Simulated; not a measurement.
Valence configurations of Pu II (all share [Rn]). Method: scalar-relativistic Kohn-Sham, PBEsol, spin-polarised, spherical densities, finite nucleus; open shells are filled with parallel spins first (spin-orbit coupling, left out, can overturn this in heavy ions); Fermi nuclear charge, rms radius 5.8948 fm; computed with a radial shooting solver on a logarithmic mesh with Libxc functionals. Energies are relative to 5f6 7s1; eigenvalues in eV for spin up.

| valence | E (eV) | moment (Bohr magnetons) | e(5f) | e(6d) | e(7p) | e(7s) |
|---|---|---|---|---|---|---|
| 5f6 7s1 | 0.000 | 7 | -9.183 | - | - | -9.398 |
| 5f5.5 6d1 7s0.5 | 2.093 | 7 | -10.176 | -7.578 | - | -9.453 |
| 5f5 7s2 | 2.489 | 5 | -13.874 | - | - | -10.432 |
| 5f5 6d1 7s1 | 2.861 | 7 | -12.460 | -8.590 | - | -10.186 |
| 5f6 7p1 | 4.061 | 7 | -10.586 | - | -6.154 | - |
| 5f5.5 6d0.5 7p1 | 5.441 | 7 | -12.201 | -8.989 | -6.344 | - |
| 5f5 7s1 7p1 | 6.039 | 7 | -15.212 | - | -6.966 | -11.667 |
| 5f5 7p2 | 10.731 | 7 | -16.546 | - | -7.607 | - |
| 5f4.5 7s1 7p1.5 | 10.801 | 7 | -18.391 | - | -7.673 | -12.713 |
| 5f4 7s1 7p2 | 16.838 | 7 | -21.657 | - | -8.327 | -13.722 |

NIST lists [Rn] 5f6 7s1 as the ground configuration; this level of theory agrees among the configurations tried. The energies are those of spherical high-spin densities, not of single terms.

Time and hardware: 10 timed runs behind this needed 0.39 to 0.51 s of wall time each (median 0.44 s), on one thread (processor not recorded).
